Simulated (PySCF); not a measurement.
Computed magnetic data of one metal complex (SC-NEVPT2 in the d shell, PySCF, with spin-orbit coupling):

| T / K | χT / cm³ K mol⁻¹ | μeff / μB |
| --- | --- | --- |
| 2 | 2.406 | 4.39 |
| 5 | 2.630 | 4.59 |
| 10 | 2.909 | 4.82 |
| 20 | 3.129 | 5.00 |
| 30 | 3.188 | 5.05 |
| 50 | 3.220 | 5.07 |
| 75 | 3.231 | 5.08 |
| 100 | 3.236 | 5.09 |
| 150 | 3.244 | 5.09 |
| 200 | 3.253 | 5.10 |
| 250 | 3.261 | 5.11 |
| 300 | 3.269 | 5.11 |

Powder magnetisation at 2 K: 0.99 μB at 0.5 T, 1.62 μB at 1 T, 2.17 μB at 2 T, 2.41 μB at 3 T, 2.69 μB at 5 T, 2.91 μB at 7 T.

Problem. Which of these complexes, all computed at model or optimised geometries, gave the data?
A. [MnCl5]2- (d4, trigonal bipyramidal)
B. [Fe(SH)4]2- (d6, tetrahedral)
C. [CrF4]2- (d4, square planar)
D. [Cr(NCO)4]2- (d4, nearly square planar)

Solution. B. [Fe(SH)4]2- (d6, tetrahedral) has NEVPT2: 2S+1 = 5, 5.11 μB at 300 K, 4.82 μB at 10 K, 2.91 μB at 7 T. The others: [CrF4]2- (d4, square planar) has NEVPT2: 2S+1 = 5, 4.88 μB at 300 K, 4.84 μB at 10 K, 3.79 μB at 7 T; [MnCl5]2- (d4, trigonal bipyramidal) has NEVPT2: 2S+1 = 5, 4.88 μB at 300 K, 4.79 μB at 10 K, 3.54 μB at 7 T; [Cr(NCO)4]2- (d4, nearly square planar) has NEVPT2: 2S+1 = 5, 4.89 μB at 300 K, 4.85 μB at 10 K, 3.80 μB at 7 T.

Run times: 4 timed runs behind this (inputs of 5 to 13 atoms) needed 8.5 to 51 s of wall time each, on one thread of Arm Neoverse V1 or Intel Xeon Platinum 8488C. The hosts were shared with other jobs.
